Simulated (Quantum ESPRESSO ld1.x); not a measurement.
The run below uses ld1.x (Quantum ESPRESSO 7.5).

```
 &input
    zed=96.0,
    iswitch=1,
    rel=1,
    lsd=1,
    dft='SLA-VWN',
    config='[Rn] 5f6.5 5f0.5 7s2',
    verbosity='high',
    prefix='ld1',
    max_out_wfc=37,
    file_charge='ld1.rho',
 /
```

Standard output:

```
     Program LD1 v.7.5 starts

     --------------------------- All-electron run ----------------------------

     scalar relativistic calculation

     atomic number is 96.00
     dft =SLA-VWN   lsd =1 sic =0 latt =0  beta=0.20 tr2=1.0E-14
     Exchange-correlation= SLA-VWN
                           (   1   2   0   0   0   0   0)
     mesh =2147 r(mesh) =  99.84828 a.u. xmin = -8.00 dx = 0.00800
     1 Ry =  13.60569312 eV, c = 137.03599908

     n l     nl                  e(Ry)          e(Ha)          e(eV)
     1 0     1S 1( 1.00)   -9473.879685096   -4736.939842548-128898.6996796
     2 0     2S 1( 1.00)   -1801.514358651    -900.757179325 -24510.8515205
     2 1     2P 1( 3.00)   -1472.001736489    -736.000868244 -20027.6039032
     3 0     3S 1( 1.00)    -461.667180067    -230.833590034  -6281.3019770
     3 1     3P 1( 3.00)    -371.224731242    -185.612365621  -5050.7697729
     4 0     4S 1( 1.00)    -121.114341598     -60.557170799  -1647.8445646
     4 1     4P 1( 3.00)     -91.646402128     -45.823201064  -1246.9128232
     3 2     3D 1( 5.00)    -298.239874293    -149.119937146  -4057.7602067
     5 0     5S 1( 1.00)     -28.149587018     -14.074793509   -382.9946425
     5 1     5P 1( 3.00)     -18.833435322      -9.416717661   -256.2419414
     4 2     4D 1( 5.00)     -63.919084479     -31.959542240   -869.6634481
     6 0     6S 1( 1.00)      -4.808800479      -2.404400239    -65.4270636
     5 2     5D 1( 5.00)      -9.562932552      -4.781466276   -130.1103257
     4 3     4F 1( 7.00)     -35.161831486     -17.580915743   -478.4010888
     6 1     6P 1( 3.00)      -2.559327619      -1.279663810    -34.8214262
     5 3     5F 1( 6.50)      -1.178348472      -0.589174236    -16.0322477
     5 3     5F 2( 0.50)      -0.941805695      -0.470902848    -12.8139193
     7 0     7S 1( 1.00)      -0.804912163      -0.402456081    -10.9513879
     1 0     1S 2( 1.00)   -9473.879778754   -4736.939889377-128898.7009539
     2 0     2S 2( 1.00)   -1801.511354867    -900.755677433 -24510.8106519
     2 1     2P 2( 3.00)   -1471.998913702    -735.999456851 -20027.5654972
     3 0     3S 2( 1.00)    -461.616200313    -230.808100157  -6280.6083621
     3 1     3P 2( 3.00)    -371.171651118    -185.585825559  -5050.0475811
     4 0     4S 2( 1.00)    -121.076380596     -60.538190298  -1647.3280788
     4 1     4P 2( 3.00)     -91.611221829     -45.805610915  -1246.4341708
     3 2     3D 2( 5.00)    -298.196825872    -149.098412936  -4057.1745031
     5 0     5S 2( 1.00)     -27.982175577     -13.991087789   -380.7168938
     5 1     5P 2( 3.00)     -18.624118269      -9.312059135   -253.3940379
     4 2     4D 2( 5.00)     -63.880387605     -31.940193802   -869.1369503
     6 0     6S 2( 1.00)      -4.582124787      -2.291062394    -62.3429837
     5 2     5D 2( 5.00)      -9.318581279      -4.659290639   -126.7857572
     4 3     4F 2( 7.00)     -35.107811867     -17.553905933   -477.6661145
     6 1     6P 2( 3.00)      -2.392389909      -1.196194954    -32.5501229
     7 0     7S 2( 1.00)      -0.774674118      -0.387337059    -10.5399783

     final scf error:  8.5E-15 reached in  28 iterations

     Etot =  -62420.788397 Ry,  -31210.394199 Ha, -849278.091427 eV
     Total magnetization:    6.00 Bohr mag.

     Ekin =   74968.341578 Ry,   37484.170789 Ha, 1019996.249449 eV
     Encl = -159409.804954 Ry,  -79704.902477 Ha,-2168880.886999 eV
     Eh   =   23010.473936 Ry,   11505.236968 Ha,  313073.446989 eV
     Exc  =    -989.798957 Ry,    -494.899479 Ha,  -13466.900866 eV

     normalization and overlap integrals

     s(1S/1S) =  1.000000  <r> =   0.0128  <r2> =    0.0002  r(max) =   0.0075
     s(1S/2S) = -0.060417
     s(1S/3S) = -0.026311
     s(1S/4S) = -0.013455
     s(1S/5S) = -0.006902
     s(1S/6S) = -0.003128
     s(1S/7S) = -0.001116
     s(2S/2S) =  1.000000  <r> =   0.0537  <r2> =    0.0034  r(max) =   0.0450
     s(2S/3S) = -0.017488
     s(2S/4S) = -0.008495
     s(2S/5S) = -0.004304
     s(2S/6S) = -0.001944
     s(2S/7S) = -0.000693
     s(2P/2P) =  1.000000  <r> =   0.0507  <r2> =    0.0032  r(max) =   0.0390
     s(2P/3P) = -0.012977
     s(2P/4P) = -0.006021
     s(2P/5P) = -0.002926
     s(2P/6P) = -0.001175
     s(3S/3S) =  1.000000  <r> =   0.1386  <r2> =    0.0220  r(max) =   0.1284
     s(3S/4S) = -0.006343
     s(3S/5S) = -0.003082
     s(3S/6S) = -0.001380
     s(3S/7S) = -0.000491
     s(3P/3P) =  1.000000  <r> =   0.1439  <r2> =    0.0241  r(max) =   0.1326
     s(3P/4P) = -0.005151
     s(3P/5P) = -0.002401
     s(3P/6P) = -0.000956
     s(4S/4S) =  1.000000  <r> =   0.2988  <r2> =    0.1007  r(max) =   0.2858
     s(4S/5S) = -0.002279
     s(4S/6S) = -0.000992
     s(4S/7S) = -0.000351
     s(4P/4P) =  1.000000  <r> =   0.3240  <r2> =    0.1191  r(max) =   0.3072
     s(4P/5P) = -0.001819
     s(4P/6P) = -0.000706
     s(3D/3D) =  1.000000  <r> =   0.1312  <r2> =    0.0201  r(max) =   0.1086
     s(3D/4D) = -0.003787
     s(3D/5D) = -0.001572
     s(5S/5S) =  1.000000  <r> =   0.6130  <r2> =    0.4199  r(max) =   0.5825
     s(5S/6S) = -0.000673
     s(5S/7S) = -0.000235
     s(5P/5P) =  1.000000  <r> =   0.6930  <r2> =    0.5389  r(max) =   0.6516
     s(5P/6P) = -0.000471
     s(4D/4D) =  1.000000  <r> =   0.3353  <r2> =    0.1293  r(max) =   0.3096
     s(4D/5D) = -0.001336
     s(6S/6S) =  1.000000  <r> =   1.3366  <r2> =    1.9949  r(max) =   1.2259
     s(6S/7S) = -0.000132
     s(5D/5D) =  1.000000  <r> =   0.8055  <r2> =    0.7366  r(max) =   0.7347
     s(4F/4F) =  1.000000  <r> =   0.3276  <r2> =    0.1251  r(max) =   0.2660
     s(4F/5F) = -0.000693
     s(6P/6P) =  1.000000  <r> =   1.6602  <r2> =    3.1007  r(max) =   1.4735
     s(5F/5F) =  1.000000  <r> =   1.2064  <r2> =    1.7735  r(max) =   0.9191
     s(5F/5F) =  1.000000  <r> =   1.2459  <r2> =    1.9256  r(max) =   0.9191
     s(5F/4F) = -0.000681
     s(7S/7S) =  1.000000  <r> =   3.4121  <r2> =   13.0181  r(max) =   3.0272
     s(1S/1S) =  1.000000  <r> =   0.0128  <r2> =    0.0002  r(max) =   0.0075
     s(1S/2S) = -0.060418
     s(1S/3S) = -0.026312
     s(1S/4S) = -0.013453
     s(1S/5S) = -0.006923
     s(1S/6S) = -0.003090
     s(1S/7S) = -0.001079
     s(2S/2S) =  1.000000  <r> =   0.0537  <r2> =    0.0034  r(max) =   0.0450
     s(2S/3S) = -0.017489
     s(2S/4S) = -0.008494
     s(2S/5S) = -0.004317
     s(2S/6S) = -0.001921
     s(2S/7S) = -0.000670
     s(2P/2P) =  1.000000  <r> =   0.0507  <r2> =    0.0032  r(max) =   0.0390
     s(2P/3P) = -0.012978
     s(2P/4P) = -0.006021
     s(2P/5P) = -0.002937
     s(2P/6P) = -0.001144
     s(3S/3S) =  1.000000  <r> =   0.1386  <r2> =    0.0220  r(max) =   0.1284
     s(3S/4S) = -0.006342
     s(3S/5S) = -0.003091
     s(3S/6S) = -0.001363
     s(3S/7S) = -0.000475
     s(3P/3P) =  1.000000  <r> =   0.1439  <r2> =    0.0241  r(max) =   0.1326
     s(3P/4P) = -0.005151
     s(3P/5P) = -0.002410
     s(3P/6P) = -0.000931
     s(4S/4S) =  1.000000  <r> =   0.2988  <r2> =    0.1007  r(max) =   0.2858
     s(4S/5S) = -0.002285
     s(4S/6S) = -0.000979
     s(4S/7S) = -0.000340
     s(4P/4P) =  1.000000  <r> =   0.3240  <r2> =    0.1191  r(max) =   0.3072
     s(4P/5P) = -0.001826
     s(4P/6P) = -0.000687
     s(3D/3D) =  1.000000  <r> =   0.1312  <r2> =    0.0201  r(max) =   0.1086
     s(3D/4D) = -0.003787
     s(3D/5D) = -0.001579
     s(5S/5S) =  1.000000  <r> =   0.6117  <r2> =    0.4183  r(max) =   0.5825
     s(5S/6S) = -0.000667
     s(5S/7S) = -0.000228
     s(5P/5P) =  1.000000  <r> =   0.6913  <r2> =    0.5364  r(max) =   0.6516
     s(5P/6P) = -0.000460
     s(4D/4D) =  1.000000  <r> =   0.3353  <r2> =    0.1292  r(max) =   0.3096
     s(4D/5D) = -0.001341
     s(6S/6S) =  1.000000  <r> =   1.3480  <r2> =    2.0309  r(max) =   1.2357
     s(6S/7S) = -0.000126
     s(5D/5D) =  1.000000  <r> =   0.8038  <r2> =    0.7338  r(max) =   0.7288
     s(4F/4F) =  1.000000  <r> =   0.3275  <r2> =    0.1250  r(max) =   0.2660
     s(6P/6P) =  1.000000  <r> =   1.6904  <r2> =    3.2198  r(max) =   1.4854
     s(7S/7S) =  1.000000  <r> =   3.4935  <r2> =   13.6437  r(max) =   3.1008

     ------------------------ End of All-electron run ------------------------
```

Run on one thread of a shared host, so times are rough (Intel(R) Xeon(R) Processor @ 2.60GHz): 1.1 s of CPU time, 1.1 s wall, 28 iterations on 2147 mesh points.
